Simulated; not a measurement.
Reactions of CH₅FGaNSi (`F[SiH2]N=[CH][GaH2]`).

Computed with an electronic-structure code on PBE0-D4/def2-TZVP structures; ΔE is electronic, products minus reactants. CCSD(T)/CBS adds triple-zeta CCSD(T) − MP2 to the extrapolated MP2 energy (def2 sets, frozen cores). This one scheme is used for every species. Double bonds are as drawn, so ΔE can hold a change between cis and trans. Functionals use def2-TZVPP. B3LYP here is the variant with VWN-RPA as its local correlation; programs differ in this. For Ga, Se outer-core shells are correlated without core-valence functions, which leaves a few kJ/mol of doubt a bond. Scalar relativity is left out up to krypton. Each species was taken in one conformer, which may not be the lowest. Close contacts that the SMILES don't draw, and that count in the energies: Ga···N 2.25 Å in `F[SiH2]/N=[CH]/[GaH2]`; Ga···N 2.54 Å in `C[CH](N)[GaH2]`.

```
                                                         reaction  MP2/CBS(def2) (kJ/mol)  B3LYP-D4 (kJ/mol)
    `F[SiH2]/N=[CH]/[GaH2]` + H₂Se → `[GaH2][SeH]` + `C=N[SiH2]F`                    -133               -134
 `F[SiH2]/N=[CH]/[GaH2]` + `N#CO` → `N#C[O][GaH2]` + `C=N[SiH2]F`                    -117               -125
      `F[SiH2]/N=[CH]/[GaH2]` + H₂S → `[SH][GaH2]` + `C=N[SiH2]F`                    -117               -120
      `F[SiH2]/N=[CH]/[GaH2]` + HCl → `[Cl][GaH2]` + `C=N[SiH2]F`                    -142               -148
`F[SiH2]/N=[CH]/[GaH2]` + `CCN` → `C[CH](N)[GaH2]` + `C=N[SiH2]F`                      15                 15
```

(1) Give the CCSD(T)/CBS values in the same order. (Estimate.)

Largest T1 diagnostic: 0.015, for `N#C[O][GaH2]`.

Results:

(1) Computed: -129, -114, -115, -139, 17 kJ/mol.

Wall times of runs on species here (2 to 12 atoms): PBE0-D4/def2-TZVPP single point (12 runs), 0.2 to 7 s each on 2 to 4 threads; PBE0-D4/def2-TZVP vibrational analysis (11 runs), 1.5 s to 2 min each on 2 to 4 threads, plus one NVIDIA H100 GPU for one of the runs. They ran on various AMD EPYC and Arm Neoverse processors (where recorded). Some hosts and some GPUs were shared with other jobs. The program was a development build.
